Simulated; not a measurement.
Problem. Name a neutral molecule of C, N, Se, Si and H with size of the dipole moment (ωB97M-V/def2-TZVPP) between 1.95 and 2.25 D and LUMO energy (PBE0/def2-TZVPP) between 0.20 and 0.50 eV (PBE0-D4/def2-TZVP geometry).

Solution. `CN[SiH2][SeH]` (2.11 D, 0.24 eV); `C[SiH](N)[SeH]` (2.08 D, 0.28 eV). Other molecules can fit too; these were computed, each in one conformer that needn't be the lowest.

Wall time of a run on species here: PBE0-D4/def2-TZVP vibrational analysis, 2.1 min. It ran on 4 threads of Intel Xeon at 2.8 GHz. Shared host; development build.
